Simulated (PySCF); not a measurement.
From one molecule to another.

First species: C3H9F3OSi2.
SMILES with atom numbers: `[F:1][C:2]([F:3])([F:4])[SiH2:5][CH2:6][CH2:7][O:8][SiH3:9]` (hydrogens: H10, H11 on Si5; H12, H13 on C6; H14, H15 on C7; H16, H17, H18 on Si9)

Second species: C₈H₉ClSi.
Structure used (GFN2-xTB), in Å, numbered top down from 1:
```xyz
19
C8H9ClSi angstrom
C     -3.291   -1.129   -1.447
C     -2.330   -0.437   -1.238
C     -1.199    0.368   -1.028
C     -0.688    0.634    0.188
C     -1.272    0.100    1.358
C     -1.748   -0.333    2.372
C      0.546    1.458    0.378
Si     2.065    0.342    0.701
C      2.120   -0.961   -0.698
Cl     2.324   -0.128   -2.264
H     -4.133   -1.729   -1.622
H     -0.734    0.779   -1.916
H     -2.177   -0.721    3.247
H      0.412    2.134    1.224
H      0.721    2.066   -0.511
H      1.929   -0.385    1.966
H      3.290    1.141    0.652
H      2.956   -1.649   -0.602
H      1.202   -1.541   -0.771
```

Levels: PBE0/pcSseg-1 for dipole moment, HOMO energy, LUMO energy and HOMO–LUMO gap; GFN2-xTB for rotational constant A and rotational constant C. Geometries: GFN2-xTB. Each species is one conformer at its optimised geometry, gas phase, non-relativistic unless stated. Electronic properties by PySCF.

The conformers computed, where there is a choice (atom-mapped SMILES and torsion angles):
- `[F:1][C:2]([F:3])([F:4])[SiH2:5][CH2:6][CH2:7][O:8][SiH3:9]`: F1–C2–Si5–C6 -63°, C2–Si5–C6–C7 -177°, Si5–C6–C7–O8 -7°, C6–C7–O8–Si9 -175°
- `[CH:1]#[C:2]/[CH:3]=[C:4](\[C:5]#[CH:6])[CH2:7][SiH2:8][CH2:9][Cl:10]`: C3–C4–C7–Si8 -101°, C4–C7–Si8–C9 52°, C7–Si8–C9–Cl10 62°

Question: Which has the higher HOMO–LUMO gap?

Answer: The first: 8.38 eV against 5.05 eV, a difference of 3.33 eV.

Question: Which has the higher dipole moment?

Answer: The first: 5.09 D against 1.95 D, a difference of 3.14 D.

Question: Which has the higher rotational constant A?

Answer: The first: 2.700 GHz against 1.252 GHz, a difference of 1.448 GHz.

Question: Which of the two has the higher HOMO energy, and by how much?

Answer: The second: -6.65 eV against -8.57 eV, a difference of 1.92 eV.

Question: Which has the higher rotational constant C?

Answer: The second: 0.485 GHz against 0.439 GHz, a difference of 0.046 GHz.

Question: Which of the two has the higher LUMO energy, and by how much?

Answer: The first: -0.19 eV against -1.60 eV, a difference of 1.41 eV.

On the first: The dipole equals about 17.0 × 10⁻³⁰ C·m (1 D = 3.33564 × 10⁻³⁰ C·m).

On the second: In atomic units the dipole is 0.77 e·bohr (1 au = 2.5417 D). A dipole of 1.95 D is allowed in C1, and pure rotational transitions are dipole-allowed.

Of two timed runs behind this (PBE0/pcSseg-1 NMR shielding; inputs of 18 to 19 atoms), the shorter took 61 s of wall time and the longer 89 s, on one thread of Arm Neoverse N1 or Arm Neoverse V2. The hosts were shared with other jobs.
